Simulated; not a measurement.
All-electron atom: the einsteinium ion Es8+ in [Rn] 5f5. Method: scalar-relativistic Kohn-Sham, SCAN, spin-polarised, spherical densities, finite nucleus; open shells are filled with parallel spins first (spin-orbit coupling, left out, can overturn this in heavy ions); meta-GGA in the generalised Kohn-Sham scheme; Fermi nuclear charge, rms radius 5.85 fm (estimated from 0.836 A^(1/3) + 0.57 fm); computed with a radial shooting solver on a logarithmic mesh with Libxc functionals.

Unscreened Slater integrals over Kohn-Sham orbitals (hartree). They are taken over the spin-up orbitals.

F0(5f,5f): 0.96183
F2(5f,5f): 0.49414
F4(5f,5f): 0.32930
F6(5f,5f): 0.24439
F0(5f,6p): 0.74330
F2(5f,6p): 0.32533
G2(5f,6p): 0.17686
G4(5f,6p): 0.13937
F0(5f,6s): 0.83129
G3(5f,6s): 0.23573
F0(5f,5d): 1.0647
F2(5f,5d): 0.53476
F4(5f,5d): 0.35449
G1(5f,5d): 0.65454
G3(5f,5d): 0.41015
G5(5f,5d): 0.29510
F0(6p,6p): 0.65107
F2(6p,6p): 0.36174
F0(6p,6s): 0.69676
G1(6p,6s): 0.44195
F0(6p,5d): 0.78028
F2(6p,5d): 0.27911
G1(6p,5d): 0.079202
G3(6p,5d): 0.078314
F0(6s,6s): 0.76059
F0(6s,5d): 0.88593
G2(6s,5d): 0.15214
F0(5d,5d): 1.2136
F2(5d,5d): 0.64438
F4(5d,5d): 0.44151

Derived for the open shells (J is the average intra-shell exchange parameter used in DFT+U). 5f: F4/F2 = 0.666, F6/F2 = 0.495, J = (286 F2 + 195 F4 + 250 F6)/6435 = 0.04144 hartree.

Time and hardware: the run behind this took 0.45 s (wall time) on one thread (processor not recorded).
